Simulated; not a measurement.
All values below come from B3LYP-D3(BJ)/def2-TZVP. In this run the bonds changed from the drawn structure B1=NBB1. No frequencies were computed at this level; a stability line speaks of the orbitals, not of the geometry.

Input:
```yaml
crystal:
  periodic: [false, false, false]
  atoms:
    - { symbol: B, position_ang: [0.393247, 1.461506, -0.572468] }
    - { symbol: N, position_ang: [-0.855929, 1.126292, 0.225562] }
    - { symbol: B, position_ang: [-0.597684, -0.32273, 0.532167] }
    - { symbol: B, position_ang: [0.815975, -0.20368, -0.29009] }
    - { symbol: H, position_ang: [-1.381334, -1.210082, 0.623902] }
    - { symbol: H, position_ang: [1.625725, -0.851307, -0.870296] }
basis:
  gaussian: { orbitals: def2-tzvp }
hamiltonian:
  xc: b3lyp
  dispersion: d3bj
relax:
  max_steps: 150
```

Output:

```
WARN dft: RAYON_NUM_THREADS=2 ignored (pool sized by the plan → 2); use --threads N
Functional definition: B3LYP
750 factors; their error is unknown
mean field evaluation 1: about -3537.1413 eV, gradient 6.6e1 eV
mean field evaluation 2: about -3462.7712 eV, gradient 1.5e2 eV
mean field evaluation 4: about -3547.2999 eV, gradient 1.7e1 eV
mean field evaluation 8: about -3548.0711 eV, gradient 3.6e-1 eV
mean field evaluation 16: about -3548.0627 eV, gradient 6.3e-4 eV
mean field -3548.06271313 eV, -130.3888997441 hartree, gradient 1.3e-5 eV, S^2 0.000000; 0 other end points of the search recorded, 0 dependent functions left out
reference -3548.06294989 eV, -130.3889084449 hartree; 12, 12 occupied and 124, 124 virtual orbitals, 750 factors
relax step   1: F+E_penalty+E_count = -3548.25594338 eV  Δ(F+E_penalty+E_count) = +0.000e0 eV  max|allowed force component| = 6.077e0 eV/Å  Δτ_max = 0.0000 Å  (33 SCF iters, accepted)
these checks for a lower state are left out or cut short: starts, cluster_reference, orbital_swaps, neighbouring_geometries, increment
750 factors; their error is unknown
mean field -3549.62545587 eV, -130.4463294808 hartree, gradient 1.6e-5 eV, S^2 0.000000; 0 other end points of the search recorded, 0 dependent functions left out
reference -3549.62569848 eV, -130.4463383964 hartree; 12, 12 occupied and 124, 124 virtual orbitals, 750 factors
relax step   2: F+E_penalty+E_count = -3549.81297735 eV  Δ(F+E_penalty+E_count) = -1.557e0 eV  max|allowed force component| = 2.995e0 eV/Å  Δτ_max = 0.1920 Å  (39 SCF iters, accepted)
these checks for a lower state are left out or cut short: starts, cluster_reference, orbital_swaps, neighbouring_geometries, increment
750 factors; their error is unknown
mean field evaluation 32: about -3550.3874 eV, gradient 2.9e-1 eV
mean field -3550.38760552 eV, -130.4743379636 hartree, gradient 2.2e-5 eV, S^2 0.000000; 0 other end points of the search recorded, 0 dependent functions left out
reference -3550.38784830 eV, -130.4743468858 hartree; 12, 12 occupied and 124, 124 virtual orbitals, 750 factors
relax step   3: F+E_penalty+E_count = -3550.56002698 eV  Δ(F+E_penalty+E_count) = -7.470e-1 eV  max|allowed force component| = 2.127e0 eV/Å  Δτ_max = 0.1963 Å  (40 SCF iters, accepted)
these checks for a lower state are left out or cut short: starts, cluster_reference, orbital_swaps, neighbouring_geometries, increment
750 factors; their error is unknown
mean field -3550.45877215 eV, -130.4769532892 hartree, gradient 1.4e-5 eV, S^2 0.000000; 0 other end points of the search recorded, 0 dependent functions left out
reference -3550.45900971 eV, -130.4769620194 hartree; 12, 12 occupied and 124, 124 virtual orbitals, 750 factors
relax step   4: F+E_penalty+E_count = -3550.63132762 eV  Δ(F+E_penalty+E_count) = -7.130e-2 eV  max|allowed force component| = 2.389e0 eV/Å  Δτ_max = 0.1896 Å  (40 SCF iters, accepted)
these checks for a lower state are left out or cut short: starts, cluster_reference, orbital_swaps, neighbouring_geometries, increment
750 factors; their error is unknown
mean field -3550.69057498 eV, -130.4854718858 hartree, gradient 1.1e-5 eV, S^2 0.000000; 0 other end points of the search recorded, 0 dependent functions left out
reference -3550.69081591 eV, -130.4854807400 hartree; 12, 12 occupied and 124, 124 virtual orbitals, 750 factors
relax step   5: F+E_penalty+E_count = -3550.86168016 eV  Δ(F+E_penalty+E_count) = -2.304e-1 eV  max|allowed force component| = 5.466e-1 eV/Å  Δτ_max = 0.0763 Å  (33 SCF iters, accepted)
these checks for a lower state are left out or cut short: starts, cluster_reference, orbital_swaps, neighbouring_geometries, increment
750 factors; their error is unknown
mean field -3550.71893956 eV, -130.4865142650 hartree, gradient 1.8e-5 eV, S^2 0.000000; 0 other end points of the search recorded, 0 dependent functions left out
reference -3550.71917989 eV, -130.4865230970 hartree; 12, 12 occupied and 124, 124 virtual orbitals, 750 factors
relax step   6: F+E_penalty+E_count = -3550.89024919 eV  Δ(F+E_penalty+E_count) = -2.857e-2 eV  max|allowed force component| = 3.648e-1 eV/Å  Δτ_max = 0.0990 Å  (40 SCF iters, accepted)
these checks for a lower state are left out or cut short: starts, cluster_reference, orbital_swaps, neighbouring_geometries, increment
750 factors; their error is unknown
mean field evaluation 64: about -3550.7284 eV, gradient 5.0e-3 eV
mean field -3550.72843406 eV, -130.4868631815 hartree, gradient 2.0e-5 eV, S^2 0.000000; 0 other end points of the search recorded, 0 dependent functions left out
reference -3550.72867384 eV, -130.4868719932 hartree; 12, 12 occupied and 124, 124 virtual orbitals, 750 factors
relax step   7: F+E_penalty+E_count = -3550.89983760 eV  Δ(F+E_penalty+E_count) = -9.588e-3 eV  max|allowed force component| = 2.597e-1 eV/Å  Δτ_max = 0.0488 Å  (34 SCF iters, accepted)
these checks for a lower state are left out or cut short: starts, cluster_reference, orbital_swaps, neighbouring_geometries, increment
750 factors; their error is unknown
mean field -3550.73921273 eV, -130.4872592903 hartree, gradient 1.1e-5 eV, S^2 0.000000; 0 other end points of the search recorded, 0 dependent functions left out
reference -3550.73945253 eV, -130.4872681028 hartree; 12, 12 occupied and 124, 124 virtual orbitals, 750 factors
relax step   8: F+E_penalty+E_count = -3550.91066853 eV  Δ(F+E_penalty+E_count) = -1.083e-2 eV  max|allowed force component| = 1.682e-1 eV/Å  Δτ_max = 0.0287 Å  (35 SCF iters, accepted)
these checks for a lower state are left out or cut short: starts, cluster_reference, orbital_swaps, neighbouring_geometries, increment
750 factors; their error is unknown
mean field -3550.73984478 eV, -130.4872825178 hartree, gradient 1.8e-5 eV, S^2 0.000000; 0 other end points of the search recorded, 0 dependent functions left out
reference -3550.74008470 eV, -130.4872913346 hartree; 12, 12 occupied and 124, 124 virtual orbitals, 750 factors
relax step   9: F+E_penalty+E_count = -3550.91139232 eV  Δ(F+E_penalty+E_count) = -7.238e-4 eV  max|allowed force component| = 9.410e-2 eV/Å  Δτ_max = 0.0171 Å  (34 SCF iters, accepted)
these checks for a lower state are left out or cut short: starts, cluster_reference, orbital_swaps, neighbouring_geometries, increment
750 factors; their error is unknown
mean field -3550.74065377 eV, -130.4873122476 hartree, gradient 1.8e-5 eV, S^2 0.000000; 0 other end points of the search recorded, 0 dependent functions left out
reference -3550.74089349 eV, -130.4873210570 hartree; 12, 12 occupied and 124, 124 virtual orbitals, 750 factors
relax step  10: F+E_penalty+E_count = -3550.91217769 eV  Δ(F+E_penalty+E_count) = -7.854e-4 eV  max|allowed force component| = 2.084e-2 eV/Å  Δτ_max = 0.0078 Å  (35 SCF iters, accepted)
these checks for a lower state are left out or cut short: starts, cluster_reference, orbital_swaps, neighbouring_geometries, increment
750 factors; their error is unknown
mean field -3550.74066456 eV, -130.4873126443 hartree, gradient 1.8e-5 eV, S^2 0.000000; 0 other end points of the search recorded, 0 dependent functions left out
reference -3550.74090430 eV, -130.4873214542 hartree; 12, 12 occupied and 124, 124 virtual orbitals, 750 factors
relax step  11: F+E_penalty+E_count = -3550.91219837 eV  Δ(F+E_penalty+E_count) = -2.068e-5 eV  max|allowed force component| = 8.891e-3 eV/Å  Δτ_max = 0.0007 Å  (36 SCF iters, accepted)
750 factors; their error is unknown
mean field evaluation 96: about -3550.7455 eV, gradient 1.1e-4 eV
mean field -3550.74066456 eV, -130.4873126443 hartree, gradient 1.8e-5 eV, S^2 0.000000; 1 other end points of the search recorded, 0 dependent functions left out
reference -3550.74090430 eV, -130.4873214542 hartree; 12, 12 occupied and 124, 124 virtual orbitals, 750 factors
Total energy: -3550.91243810 eV, -130.4936252055 hartree
Atom 0 at     0.201238     1.155268    -0.324940 Å, force    -0.004296    -0.008891     0.003495 eV/Å
Atom 1 at    -0.996461     1.231549     0.268762 Å, force     0.006141     0.001387    -0.003325 eV/Å
Atom 2 at    -0.638182    -0.183338     0.289749 Å, force    -0.000932    -0.004228     0.000978 eV/Å
Atom 3 at     0.930078    -0.234846    -0.494499 Å, force     0.001075     0.002269    -0.000844 eV/Å
Atom 4 at    -1.310340    -1.043782     0.751736 Å, force     0.002549     0.004721    -0.001897 eV/Å
Atom 5 at     1.813667    -0.924851    -0.842030 Å, force    -0.004537     0.004743     0.001592 eV/Å
Dipole moment:     0.358589    -0.259400    -0.144008 e Å
```

Cost: around 50 core-seconds (rough).
